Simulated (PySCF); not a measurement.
## Computed properties of In(F)3(AsH3) (AsF3H3In), SMILES [AsH3].[F][In]([F])[F] (of its parts, which are bonded in the computed structure), neutral, multiplicity 1

In(F)3(AsH3) (AsF3H3In), SMILES [AsH3].[F][In]([F])[F] (of its parts, which are bonded in the computed structure), neutral, multiplicity 1. Geometry optimised at B3LYP-D3(BJ)/def2-SVP. The structure was generated by enumeration; whether it is a known compound was not checked. The def2 effective core potentials stand for the cores of In; spin–orbit coupling is left out. Other conformers were not sampled. All values are computed for the isolated molecule unless a solvent is named; none is compared with measurement here.

**Structure.** The optimised structure has C3v symmetry. All 18 harmonic modes at B3LYP-D3(BJ)/def2-SVP (PySCF) are real, so it is a minimum.

**Vibrations.** The strongest infrared lines (harmonic, unscaled, degenerate partners summed) lie at 620 cm⁻¹ (123 km/mol, F 81 %, In 19 %), 148 cm⁻¹ (97 km/mol, In 50 %, F 39 %, As 10 %), 902 cm⁻¹ (90 km/mol, H 96 %). The softest mode is at 28 cm⁻¹ and the zero-point energy is 18.3 kcal/mol.

**Electronic structure.** B3LYP/def2-TZVP (PySCF) places the frontier levels at -9.40 and -2.62 eV, a gap of 6.78 eV, and gives a dipole moment of 5.88 D and a mean polarisability of 62.5 bohr³. PBE/def2-TZVP (PySCF) at the same geometry gives -8.12 and -3.17 eV, so its gap is 1.83 eV narrower. An orbital gap is neither the optical nor the fundamental gap.

**Excitations.** TDDFT-PBE0/def2-SVPD (PySCF) has S1 at 6.27 eV (198 nm, f = 0.303, bright); the most intense of the 10 singlets computed lies at 6.27 eV (f = 0.30). Strengths of degenerate partners are summed. T1 (TDA) is at 5.55 eV. TDDFT-PBE/def2-SVPD (PySCF) puts S1 at 5.21 eV. No vertical singlet excitation falls in the visible range (under 3.1 eV).
